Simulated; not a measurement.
Born–Oppenheimer molecular dynamics of C$_{2}$H$_{7}$AlFO (12 atoms, charge 0, multiplicity 2). It starts at the highest image of a converged band, a first-order saddle point between two minima.

Theory: UKS PBE0-D4/def2-SVP.

* ensemble: NVE (velocity Verlet)
* time step: 0.5 fs
* steps asked: 200
* starting velocities drawn for: 100 K
* seed: 10690

First frame:

```xyz
12
Properties=species:S:1:pos:R:3
Al -0.075 0.117 -0.064
H -0.270 0.951 1.637
C 1.704 0.053 -0.870
H 1.904 -1.015 -1.078
H 1.643 0.536 -1.862
C 2.824 0.666 -0.033
H 3.811 0.555 -0.512
H 2.667 1.745 0.133
H 2.893 0.200 0.963
O -1.356 -0.809 -0.704
H -2.268 -0.818 -0.412
F 0.051 -0.080 1.861
```

Problem. What does the run give?

Solution. The run went to its last step.

```yaml
steps_done: 200
time_covered: 100 fs
mean_temperature_over_the_second_half: 132 K
spread_of_the_potential_energy_over_the_second_half: 1.5 meV per atom
mean_potential_energy_of_the_second_half_above_the_start: -3.4 meV per atom
```

The conserved energy stayed within 0.037 meV per atom of its start (net change 0.02 meV per atom), so the integration is sound. The kinetic energy rose, since the run started high on the potential surface and went downhill. It ends in pieces (C2H6AlO + FH), so much of that is their flight and rotation, not heat. A run of 0.1 ps of so small a system gives no equilibrium averages.

Problem. What happens to the structure?

Solution. Between its relaxed ends the band would form H2–F12 and break Al1–H2, Al1–F12. These pairs go: H2–F12 1.10 → 0.93 Å, Al1–H2 1.90 → 2.96 Å, Al1–F12 1.94 → 2.71 Å. In the last frame they stand as after the step (other bonds may differ from the relaxed reactants and products). It ends as C2H6AlO + FH. Pairs count as bonded within 1.25 times the sum of covalent radii (0.12 Å more for H–H). This is one draw of velocities; another would differ in detail.

Problem. How do temperature and energy run in time?

Solution. 
| time (fs) | T (K) | potential energy less start (eV) | conserved less start (meV/atom) |
| --- | --- | --- | --- |
| 0 | 100 | 0.000 | 0.00 |
| 8 | 60 | 0.052 | 0.02 |
| 16 | 82 | 0.023 | 0.01 |
| 24 | 132 | -0.041 | 0.02 |
| 32 | 141 | -0.053 | 0.01 |
| 40 | 106 | -0.007 | 0.04 |
| 48 | 144 | -0.057 | 0.02 |
| 56 | 152 | -0.067 | 0.03 |
| 64 | 124 | -0.031 | 0.03 |
| 72 | 118 | -0.024 | 0.02 |
| 80 | 142 | -0.055 | 0.02 |
| 88 | 138 | -0.049 | 0.01 |
| 96 | 112 | -0.015 | 0.02 |

Time of the run: 5.9 min on 4 threads of Arm Neoverse V2 (shared host), peak memory 0.32 GiB.
